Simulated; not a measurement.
Sg V, 102 electrons, occupied as [Hg] 5f14 6p5 6d3 (not the ground configuration).

Method: scalar-relativistic Kohn-Sham, BLYP, spin-polarised, spherical densities, finite nucleus; open shells are filled with parallel spins first (spin-orbit coupling, left out, can overturn this in heavy ions); Fermi nuclear charge, rms radius 5.97 fm (estimated from 0.836 A^(1/3) + 0.57 fm); computed with a radial shooting solver on a logarithmic mesh with Libxc functionals.

Energy parts (eV):
| part | energy |
|---|---|
| total | -1100737.69 |
| kinetic | 1394515.33 |
| electron-nucleus | -2873308.11 |
| Hartree | 394770.86 |
| exchange-correlation | -16715.76 |

Orbitals (lengths in bohr, moments of r in powers of bohr; r(90%) holds 90 % of the orbital's charge):
orbital  occ.  eigenvalue (eV)  r(90%)      <r>
1s up       1        -165757.2  0.0205  0.01087
1s down     1        -165757.1  0.0205  0.01087
2s up       1        -32891.55  0.0718  0.04558
2s down     1        -32891.42  0.0718  0.04558
2p up       3        -25649.26  0.0734  0.04465
2p down     3        -25649.12  0.0734  0.04465
3s up       1        -8702.509   0.174   0.1184
3s down     1        -8702.446   0.174   0.1184
3p up       3        -6752.339   0.189   0.1262
3p down     3        -6752.273   0.189   0.1262
3d up       5        -5424.089   0.179   0.1159
3d down     5        -5423.993   0.179   0.1159
4s up       1        -2431.914   0.362   0.2530
4s down     1        -2431.783   0.362   0.2530
4p up       3        -1799.143   0.403   0.2796
4p down     3        -1799.017   0.403   0.2796
4d up       5        -1293.027   0.425   0.2887
4d down     5        -1292.885   0.425   0.2886
4f up       7        -801.5524   0.421   0.2762
4f down     7        -801.4175   0.421   0.2762
5s up       1        -622.6426   0.712   0.5058
5s down     1        -622.3390   0.712   0.5058
5p up       3        -415.7233   0.821   0.5793
5p down     3        -415.4579   0.821   0.5793
5d up       5        -236.9176   0.957   0.6616
5d down     5        -236.6133   0.955   0.6609
6s up       1        -134.2148    1.52    1.076
6s down     1        -132.7055    1.51    1.070
6p up       3         -83.2047    1.91    1.340
6p down     2         -80.9084    1.91    1.334
5f up       7         -73.2997    1.32   0.8568
5f down     7         -72.5304    1.31   0.8494
6d up       3         -42.4684    2.70    1.849
6d down     0         -40.0415    2.77    1.880

The highest occupied level is 6d up at -42.468 eV. The density falls to 0.001 e/bohr^3 at r = 3.43 bohr.

Run time: the run behind this took 0.45 s of wall time on one thread (processor not recorded).
